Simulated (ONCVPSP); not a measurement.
**Cutoff test, Am, ONCV**

* Element: Am (Z = 95)
* Generator: ONCVPSP 4.0.1
* Type: optimised norm-conserving Vanderbilt (ONCV)
* Functional: PBE
* Relativity: scalar-relativistic
* Frozen core: [Xe] 4f14 5d10
* Valence charge: 17
* Reference configuration: 5f7 6s2 6p6 7s2
* Partial waves: 6s+7s: rc 2.55 bohr, ncon 4, nbas 7, qcut 5.5 1/bohr, 2 projectors; 6p: rc 2.20 bohr, ncon 3, nbas 8, qcut 5.3 1/bohr, 2 projectors, debl 2.4 Ha; d scattering state at 0.38 Ha: rc 1.65 bohr, ncon 4, nbas 9, qcut 6.9 1/bohr, local; 5f: rc 1.65 bohr, ncon 4, nbas 9, qcut 9.6 1/bohr, 2 projectors, debl 1.7 Ha
* Local potential: the d channel
* Core correction: polynomial model core, fcfact 0.7

In the d channel the program set the typed energies aside and used 0.050 Ha.

Task: For each optimised wave give the share of its norm inside rc, the residual kinetic energy above qcut (Ha) and the cutoffs (Ha) for errors of 10, 1, 0.1 and 0.01 mHa per electron.

Result:

```
         wave  norm inside rc  residual KE  10 mHa  1 mHa  0.1 mHa  0.01 mHa
           6s           0.985      1.4e-07     5.3    8.7     10.8      12.5
           7s           0.115      4.9e-07     2.8    8.5     11.0      13.0
           6p           0.802      1.1e-05     4.0    9.4     11.8      14.8
p projector 2           0.119      8.1e-05     5.4   10.8     14.1      41.9
d projector 1           0.133      4.4e-04     5.6   20.8     83.7     118.0
           5f           0.750      2.8e-05    33.6   39.0     43.4      84.6
f projector 2           0.068      2.9e-05    31.5   38.2     43.4      57.6
```

The occupied waves need 39 Ha and 43 Ha for 1 and 0.1 mHa. Note: no bound ghost flagged; GHOST(+) flagged for s at 42.3 eV. 1 of 4 tests not solved or not reliable.

Time and hardware: the ONCVPSP run behind this needed 4.6 s (wall time) on one thread (processor not recorded).
